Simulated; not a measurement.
Born–Oppenheimer molecular dynamics of BCl$_{2}$H$_{3}$O (7 atoms, charge 0, multiplicity 1). It starts at the highest image of a converged band. Of that band: Neighbouring images differ by up to 1.7 eV, so the band resolves the path poorly. A vibrational analysis at the climbing image gives one clearly imaginary mode, 1445i cm⁻¹: a first-order saddle point.

Theory: RKS B3LYP-D4/def2-SVP.

- ensemble: NVE (velocity Verlet)
- time step: 0.5 fs
- steps asked: 200
- starting velocities drawn for: 100 K
- seed: 8219

Frames 1 fs apart, positions in Å, forces in eV/Å.

Velocities at 45.0 fs (Å/ps):

```
B -2.87 -12.61 5.50
H 3.63 57.25 62.88
Cl -0.98 -2.29 2.03
Cl -0.46 0.48 -0.71
O 4.64 1.46 -15.20
H 3.50 14.79 7.81
H 0.70 103.67 64.95
```

```xyz
7
Properties=species:S:1:pos:R:3:forces:R:3 time_fs=45.0 energy_less_start_eV=-1.453 T=2349
B 0.010 -0.812 -0.564 0.32 3.57 0.32
H 0.094 2.375 2.966 -0.09 -0.09 -0.73
Cl 1.359 0.342 -0.851 0.06 -0.59 -0.70
Cl -1.585 -0.063 -0.663 -0.70 -0.28 -0.56
O 0.248 -1.791 0.243 -0.52 -2.70 1.67
H -0.550 -2.058 0.765 0.84 0.00 -0.72
H 0.190 2.461 3.696 0.09 0.08 0.72
7
Properties=species:S:1:pos:R:3:forces:R:3 time_fs=46.0 energy_less_start_eV=-1.382 T=2239
B 0.007 -0.823 -0.558 0.20 4.62 -0.53
H 0.097 2.432 3.026 -0.02 -0.04 -0.19
Cl 1.357 0.340 -0.849 0.02 -0.60 -0.70
Cl -1.585 -0.062 -0.664 -0.67 -0.33 -0.52
O 0.253 -1.791 0.229 -0.51 -3.63 2.54
H -0.542 -2.043 0.770 0.96 -0.06 -0.78
H 0.191 2.565 3.764 0.02 0.03 0.18
7
Properties=species:S:1:pos:R:3:forces:R:3 time_fs=47.0 energy_less_start_eV=-1.323 T=2147
B 0.005 -0.830 -0.553 0.12 5.43 -1.19
H 0.100 2.488 3.084 0.07 0.12 0.49
Cl 1.357 0.337 -0.847 0.00 -0.59 -0.70
Cl -1.586 -0.062 -0.664 -0.64 -0.36 -0.48
O 0.257 -1.792 0.216 -0.14 -4.21 2.93
H -0.526 -2.029 0.766 0.67 -0.25 -0.56
H 0.192 2.669 3.833 -0.06 -0.12 -0.50
7
Properties=species:S:1:pos:R:3:forces:R:3 time_fs=48.0 energy_less_start_eV=-1.288 T=2095
B 0.002 -0.832 -0.549 0.12 5.83 -1.55
H 0.104 2.546 3.146 0.11 0.27 0.88
Cl 1.356 0.335 -0.846 -0.01 -0.56 -0.70
Cl -1.587 -0.062 -0.666 -0.63 -0.39 -0.44
O 0.261 -1.796 0.204 0.48 -4.34 2.77
H -0.503 -2.017 0.758 0.04 -0.53 -0.07
H 0.193 2.772 3.898 -0.11 -0.27 -0.89
7
Properties=species:S:1:pos:R:3:forces:R:3 time_fs=49.0 energy_less_start_eV=-1.299 T=2111
B 0.000 -0.829 -0.546 0.20 5.72 -1.54
H 0.108 2.606 3.217 0.10 0.30 0.83
Cl 1.355 0.332 -0.844 0.01 -0.50 -0.71
Cl -1.588 -0.061 -0.667 -0.64 -0.39 -0.40
O 0.265 -1.803 0.195 1.11 -4.02 2.17
H -0.479 -2.011 0.749 -0.68 -0.81 0.49
H 0.193 2.873 3.954 -0.10 -0.31 -0.84
7
Properties=species:S:1:pos:R:3:forces:R:3 time_fs=50.0 energy_less_start_eV=-1.361 T=2206
B -0.002 -0.820 -0.545 0.37 5.11 -1.18
H 0.114 2.669 3.296 0.04 0.16 0.37
Cl 1.354 0.329 -0.843 0.05 -0.42 -0.71
Cl -1.589 -0.061 -0.668 -0.67 -0.36 -0.37
O 0.271 -1.812 0.186 1.32 -3.40 1.48
H -0.463 -2.012 0.745 -1.07 -0.94 0.80
H 0.192 2.971 4.003 -0.04 -0.16 -0.38
7
Properties=species:S:1:pos:R:3:forces:R:3 time_fs=51.0 energy_less_start_eV=-1.456 T=2353
B -0.004 -0.807 -0.545 0.56 4.11 -0.57
H 0.120 2.733 3.378 -0.03 -0.14 -0.28
Cl 1.353 0.326 -0.842 0.12 -0.30 -0.72
Cl -1.591 -0.062 -0.669 -0.72 -0.31 -0.35
O 0.276 -1.824 0.179 0.89 -2.64 1.05
H -0.456 -2.022 0.748 -0.85 -0.85 0.60
H 0.190 3.067 4.049 0.03 0.13 0.27
7
Properties=species:S:1:pos:R:3:forces:R:3 time_fs=52.0 energy_less_start_eV=-1.548 T=2495
B -0.005 -0.791 -0.545 0.75 2.87 0.15
H 0.126 2.797 3.457 -0.06 -0.39 -0.68
Cl 1.352 0.323 -0.841 0.22 -0.16 -0.73
Cl -1.592 -0.062 -0.671 -0.79 -0.24 -0.34
O 0.283 -1.836 0.172 0.01 -1.86 0.90
H -0.457 -2.039 0.757 -0.19 -0.60 0.03
H 0.188 3.164 4.097 0.06 0.39 0.67
7
Properties=species:S:1:pos:R:3:forces:R:3 time_fs=53.0 energy_less_start_eV=-1.614 T=2597
B -0.006 -0.772 -0.545 0.90 1.56 0.85
H 0.131 2.856 3.531 -0.04 -0.32 -0.50
Cl 1.351 0.319 -0.841 0.35 0.00 -0.74
Cl -1.594 -0.062 -0.672 -0.86 -0.17 -0.33
O 0.289 -1.850 0.166 -0.86 -1.06 0.79
H -0.459 -2.063 0.765 0.46 -0.33 -0.57
H 0.188 3.265 4.151 0.04 0.32 0.49
7
Properties=species:S:1:pos:R:3:forces:R:3 time_fs=54.0 energy_less_start_eV=-1.643 T=2642
B -0.006 -0.751 -0.545 0.98 0.30 1.45
H 0.136 2.913 3.600 0.01 0.05 0.06
Cl 1.350 0.316 -0.840 0.52 0.19 -0.76
Cl -1.596 -0.062 -0.674 -0.91 -0.10 -0.31
O 0.295 -1.865 0.160 -1.41 -0.26 0.55
H -0.458 -2.090 0.769 0.83 -0.13 -0.93
H 0.187 3.369 4.209 -0.01 -0.05 -0.07
7
Properties=species:S:1:pos:R:3:forces:R:3 time_fs=55.0 energy_less_start_eV=-1.639 T=2635
B -0.005 -0.731 -0.543 0.98 -0.84 1.92
H 0.141 2.970 3.669 0.04 0.46 0.55
Cl 1.349 0.313 -0.840 0.70 0.38 -0.77
Cl -1.599 -0.062 -0.676 -0.95 -0.04 -0.30
O 0.300 -1.879 0.154 -1.55 0.53 0.12
H -0.448 -2.118 0.764 0.81 -0.04 -0.97
H 0.187 3.473 4.267 -0.04 -0.46 -0.55
7
Properties=species:S:1:pos:R:3:forces:R:3 time_fs=56.0 energy_less_start_eV=-1.621 T=2608
B -0.003 -0.711 -0.539 0.89 -1.81 2.25
H 0.146 3.032 3.744 0.05 0.67 0.71
Cl 1.349 0.310 -0.840 0.91 0.57 -0.78
Cl -1.601 -0.063 -0.678 -0.95 0.01 -0.27
O 0.304 -1.894 0.149 -1.26 1.31 -0.51
H -0.432 -2.147 0.749 0.42 -0.08 -0.70
H 0.186 3.572 4.320 -0.05 -0.67 -0.71
```

Of the whole run (100 fs, mean temperature of the second half 2533 K): The conserved energy stayed within 0.15 meV per atom of its start (net change -0.027 meV per atom), so the integration is sound. The kinetic energy rose, since the run started high on the potential surface and went downhill. It ends in pieces (BCl2HO + H2), so much of that is their flight and rotation, not heat. A run of 0.1 ps of so small a system gives no equilibrium averages. The orbitals stay closed-shell, which can raise the energy where a bond breaks towards radicals; this wasn't checked here.

The run took 5.7 min on 1 thread of AMD EPYC 9B14 (Zen 4), on a shared host, peak memory 0.19 GiB.
